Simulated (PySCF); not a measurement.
**Steps of a relaxation of [Ac(OH)2]+**

[Ac(OH)2]+ (singlet). PySCF 2.14.0, RKS PBE0, Ac Stuttgart RSC 1997 with ECP60, O def2-SVP, H def2-SVP; non-relativistic Hamiltonian with scalar-relativistic core potentials where named; density fitting; no spin-orbit coupling. Origin of the start: template. Columns: position (Å) and force (eV/Å). Energies are counted from the last step; some of the 14 steps are shown. Forces carry noise of the integration grid, about 0.01 to 0.03 eV/Å.

Run from Python with OMP_NUM_THREADS=2. Where DIIS fails, smearing, a level shift and second-order steps follow.
It took 2.1 min on 2 threads of Intel(R) Xeon(R) Platinum 8259CL CPU @ 2.50GHz (Skylake/Cascade Lake), with other jobs on the host, from the converged density of the start.

```xyz
5
step 0  E = 0.739 eV
Ac    0.0000    0.0000   -0.1227     0.00    0.00    2.22
O     2.0964    0.0000    0.8155    -2.24   -0.09   -1.39
H     3.0560   -0.0906    0.8746    -0.19    0.06    0.28
O    -2.0964    0.0000    0.8155     2.24    0.09   -1.39
H    -3.0560    0.0906    0.8746     0.19   -0.06    0.28
```

```xyz
5
step 4  E = 0.126 eV
Ac    0.0000    0.0000   -0.2791     0.00    0.00    0.65
O     1.9409   -0.0181    0.7010    -0.46   -0.06   -0.40
H     2.8347   -0.0711    1.0674    -0.30    0.05    0.08
O    -1.9409    0.0181    0.7010     0.46    0.06   -0.40
H    -2.8347    0.0711    1.0674     0.30   -0.05    0.08
```

```xyz
5
step 9  E = 0.005 eV
Ac    0.0000    0.0000   -0.5169     0.00    0.00    0.13
O     1.7989   -0.0388    0.6350    -0.02    0.01    0.03
H     2.5421   -0.0490    1.2522    -0.14    0.00   -0.10
O    -1.7989    0.0388    0.6350     0.02   -0.01    0.03
H    -2.5421    0.0490    1.2522     0.14    0.00   -0.10
```

Problem. Where does the relaxation end?

Solution. It converges at step 13 in C2v:
```xyz
5
step 13  E = 0
Ac    0.0000    0.0000   -0.5725
O     1.7550   -0.0359    0.6293
H     2.4591   -0.0488    1.2858
O    -1.7550    0.0359    0.6293
H    -2.4591    0.0488    1.2858
```

Problem. How did the contacts change?

Solution. 
```json
{"contact": "Ac1–O2 (OH)", "start (Å)": "2.297", "end (Å)": "2.127"}
{"contact": "Ac1–O4 (OH)", "start (Å)": "2.297", "end (Å)": "2.127"}
```
